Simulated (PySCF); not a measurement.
**Computed properties of C₃H₉NSi, SMILES C/N=C/[SiH2]C**

C3H9NSi, SMILES C[SiH2]/C=N/C. The structure is a stationary point at r2SCAN-D4/def2-SVP. The structure was generated by enumeration; whether it is a known compound was not checked. Other conformers were not sampled. All values are computed for the isolated molecule unless a solvent is named; none is compared with measurement here.

**Structure.** The optimised structure has Cs symmetry. All 36 harmonic modes at r2SCAN-D4/def2-SVP (PySCF) are real, so it is a minimum. With heavy atoms numbered as in [CH3:1]/[N:2]=[CH:3]/[SiH2:4][CH3:5], the shortest bond between them is N2–C3 at 1.277 Å and the longest C3–Si4 at 1.894 Å.

**Vibrations.** The strongest infrared lines (harmonic, unscaled, degenerate partners summed) lie at 903 cm⁻¹ (248 km/mol, H 70 %, Si 19 %, C 11 %), 2193 cm⁻¹ (137 km/mol, H 96 %), 2198 cm⁻¹ (120 km/mol, H 98 %). The softest mode is at 55 cm⁻¹ and the zero-point energy is 69.9 kcal/mol.

**Electronic structure.** r2SCAN/def2-TZVP (PySCF) places the frontier levels at -5.96 and -1.60 eV, a gap of 4.36 eV, and gives a dipole moment of 0.77 D and a mean polarisability of 75.0 bohr³. PBE/def2-TZVP (PySCF) at the same geometry gives -5.68 and -1.78 eV, so its gap is 0.46 eV narrower. An orbital gap is neither the optical nor the fundamental gap.

**Excitations.** TDA-B3LYP/def2-SVPD (PySCF) has S1 at 4.47 eV (278 nm, f = 0.003, weak); the most intense of the 10 singlets computed lies at 7.15 eV (f = 0.29). T1 (TDA) is at 3.60 eV, 0.87 eV under S1. TDA-PBE/def2-SVPD (PySCF) puts S1 at 4.30 eV. No vertical singlet excitation falls in the visible range (under 3.1 eV).

**NMR.** GIAO shifts at PBE0/pcSseg-1 (PySCF) (non-relativistic, atoms alike by connectivity averaged): ¹³C from -7.7 to 184.2 ppm against TMS; ¹H from 0.6 to 8.9 ppm against TMS; ²⁹Si at -47.6 ppm against TMS.

**Solvation.** SMD-ωB97X/6-31G* (PySCF) gives -0.4 kcal/mol in water, -2.5 kcal/mol in diethylether, -2.2 kcal/mol in ethylethanoate (1 M in both phases, gas-phase geometry).
